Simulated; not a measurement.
Molecule: C$_{2}$H$_{10}$Si$_{2}$ (charge 0, singlet). SMILES: [SiH3]CC[SiH3]
Structure (B3LYP-D3(BJ)/def2-TZVP minimum search):
```
C
H 1 1.0945
H 1 1.0945 2 105.86
C 1 1.5423 2 110.33 3 -119.36
H 4 1.0945 1 110.33 2 180.00
H 4 1.0945 5 105.86 1 -119.36
Si 1 1.8824 2 108.49 3 116.27
H 7 1.4839 1 111.28 2 -57.28
H 7 1.4840 8 108.74 1 -121.17
H 7 1.4840 8 108.74 9 -117.67
Si 4 1.8824 5 108.49 6 -116.27
H 11 1.4839 4 111.28 5 57.28
H 11 1.4840 12 108.74 4 121.17
H 11 1.4840 12 108.74 13 117.67
```

Computed values are from the program. Correlated levels leave the core frozen unless marked. UHF or UKS for open shells. No spin-orbit coupling. Non-relativistic. CBS(X,Y): correlation extrapolated as X^-3; Hartree-Fock from the larger set. [CCSD(T)-MP2]/basis is that difference in the basis named.

### Question
What is the total energy at CCSD(T)/CBS(aug-cc-pV(T+d)Z,aug-cc-pV(Q+d)Z)?

### Answer
-660.2565 Eh.

### Question
What is the T1 diagnostic at CCSD/aug-cc-pV(Q+d)Z?

### Answer
0.011.

### Question
What is the vertical ionisation energy (to the doublet) at RI-MP2/CBS(aug-cc-pV(T+d)Z,aug-cc-pV(Q+d)Z)+[CCSD(T)-MP2]/aug-cc-pV(T+d)Z?

### Answer
10.25 eV.

### Question
What is the dipole moment at CCSD(T)/aug-cc-pV(D+d)Z?

### Answer
0.00 D.

### Question
What is the atomisation energy De at CCSD(T)/CBS(aug-cc-pV(T+d)Z,aug-cc-pV(Q+d)Z)?

### Answer
1129.0 kcal/mol.
